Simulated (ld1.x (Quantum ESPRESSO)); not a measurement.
**Reading a pseudo-wave (Es)**

Columns: radius, all-electron u(r) and pseudo u(r) of the 5f shell (level -4.69 eV) of einsteinium in the configuration [Xe] 4f14 5d10 5f11 6s2 6p6 6d0 7s2 7p0; LDA (PZ), scalar-relativistic, PAW scheme, ld1.x (Quantum ESPRESSO) 7.5.

| r (bohr) | all-electron | pseudo |
| --- | --- | --- |
| 0.200 | 0.5252 | -0.0056 |
| 0.400 | -0.1023 | -0.0749 |
| 0.600 | -0.7793 | -0.2788 |
| 0.800 | -0.9981 | -0.5679 |
| 1.000 | -0.9607 | -0.7807 |
| 1.200 | -0.8360 | -0.8071 |
| 1.400 | -0.6989 | -0.6991 |
| 1.600 | -0.5754 | -0.5754 |
| 1.800 | -0.4719 | -0.4719 |
| 2.000 | -0.3874 | -0.3874 |
| 2.200 | -0.3192 | -0.3192 |
| 2.400 | -0.2643 | -0.2643 |
| 2.600 | -0.2199 | -0.2199 |
| 2.800 | -0.1840 | -0.1840 |
| 3.000 | -0.1547 | -0.1547 |
| 3.200 | -0.1307 | -0.1307 |
| 3.400 | -0.1109 | -0.1109 |
| 3.600 | -0.0944 | -0.0944 |
| 3.800 | -0.0807 | -0.0807 |
| 4.000 | -0.0692 | -0.0692 |
| 4.200 | -0.0595 | -0.0595 |
| 4.400 | -0.0513 | -0.0513 |
| 4.600 | -0.0443 | -0.0443 |
| 4.800 | -0.0383 | -0.0383 |
| 5.000 | -0.0332 | -0.0332 |
| 5.200 | -0.0288 | -0.0288 |

(1) How many radial nodes do the two functions have?

(2) At about which radius was the pseudo-wave matched?

(3) Where does each function peak?

(4) Is the pseudo-wave norm-conserving?

Results:

(1) The all-electron 5f function has n − l − 1 = 1; the pseudo-wave has 0, since the states of the same l below it are removed with the core.

(2) 1.55 bohr, where the columns begin to agree (steps of 0.20 bohr).

(3) Outermost all-electron maximum near 0.80 bohr, pseudo maximum near 1.20 bohr (to the table’s step).

(4) No, it belongs to a PAW set: the norm inside the radius is not constrained, and the difference is carried by the augmentation charge.

Run time: the run behind this took 4.5 s of wall time on one thread (processor not recorded).
